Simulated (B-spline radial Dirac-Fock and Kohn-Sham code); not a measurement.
## Radiative decay of the L2 hole in Es²⁺

System: Es²⁺ in the configuration 1s2 2s2 2p6 3s2 3p6 3d10 4s2 4p6 4d10 4f14 5s2 5p6 5d10 5f11 6s2 6p6.

Calculated with an atomic code on a B-spline grid, using a relativistic independent-particle model: LDA orbitals of the hole state, radiative multipoles to third order, Auger rates from the Coulomb interaction with a continuum orbital, Dirac-Fock energies.

| line | multipole | energy (eV) | width (meV) | share (%) |
| --- | --- | --- | --- | --- |
| L2-M1 | E1 | 18875.8 | 130 | 2.13 |
| L2-M3 | E2 | 20595.1 | 7.62 | 0.125 |
| L2-M4 | E1 | 21245.4 | 4580 | 74.9 |
| L2-N1 | E1 | 23975.8 | 36.6 | 0.598 |
| L2-N3 | E2 | 24524.5 | 2.43 | 0.0397 |
| L2-N4 | E1 | 24831.3 | 1100 | 17.9 |
| L2-N6 | E2 | – | 8.28 | 0.135 |
| L2-O1 | E1 | 25425.5 | 10.1 | 0.166 |
| L2-O4 | E1 | 25717.0 | 238 | 3.90 |
| L2-P1 | E1 | 25803.0 | 2.05 | 0.0335 |

The listed lines hold 99.9 % of the radiative rate. A dash stands for an energy that rests on an unreliable hole state. The radiative width is 6.11 eV in the length form and 6.27 eV in the velocity form; the two differ because the transition energies are not eigenvalue differences of the potential that gave the orbitals.
